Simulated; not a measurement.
Values are calculated unless marked as measured or tabulated.
Lr3+, configuration [Rn] 5f13 7p1 (not the ground configuration). Code: a radial shooting solver on a logarithmic mesh with Libxc functionals. Model: scalar-relativistic Kohn-Sham, PBEsol, spin-polarised, spherical densities, finite nucleus; open shells are filled with parallel spins first (spin-orbit coupling, left out, can overturn this in heavy ions); Fermi nuclear charge, rms radius 5.95 fm (estimated from 0.836 A^(1/3) + 0.57 fm).

Radial electron density D(r) = 4 pi r^2 rho(r):

```
   r/bohr * D(r) (the largest magnitude, 210, reaches the edge; | marks zero)
0.0005715 |     *
0.0006707 |      *
0.0007871 |       *
0.0009163 |         *
 0.001075 |           *
 0.001262 |             *
 0.001481 |               *
 0.001738 |                  *
 0.002039 |                     *
 0.002374 |                        *
 0.002786 |                            *
 0.003269 |                               *
 0.003836 |                                  *
 0.004502 |                                     *
 0.005283 |                                       *
 0.006151 |                                        *
 0.007218 |                                        *
  0.00847 |                                       *
  0.00994 |                                     *
  0.01166 |                                   *
  0.01369 |                                  *
  0.01606 |                                   *
   0.0187 |                                     *
  0.02195 |                                         *
  0.02575 |                                               *
  0.03022 |                                                    *
  0.03547 |                                                      *
  0.04162 |                                                    *
  0.04845 |                                                *
  0.05686 |                                            *
  0.06672 |                                           *
   0.0783 |                                               *
  0.09189 |                                                    *
   0.1078 |                                                     *
   0.1255 |                                               *
   0.1473 |                                       *
   0.1729 |                                  *
   0.2029 |                                     *
   0.2381 |                                        *
   0.2794 |                                     *
   0.3252 |                            *
   0.3817 |                   *
   0.4479 |              *
   0.5256 |              *
   0.6168 |              *
   0.7238 |            *
   0.8494 |         *
   0.9889 |      *
     1.16 |    *
    1.362 |   *
    1.598 | *
    1.875 |*
    2.201 |*
    2.562 *
    3.007 *
    3.528 *
     4.14 *
    4.859 *
    5.702 *
    6.638 *
     7.79 *
    9.141 *
```

D(r) has 5 maxima, at r = 0.00666, 0.0358, 0.102, 0.244, 0.551 bohr, and minima at 0.0142, 0.0631, 0.176, 0.489 bohr, inside which lie 1.80, 10.66, 30.24, 63.34 electrons.

The calculation behind this needed 0.98 s of wall time on one thread (processor not recorded).
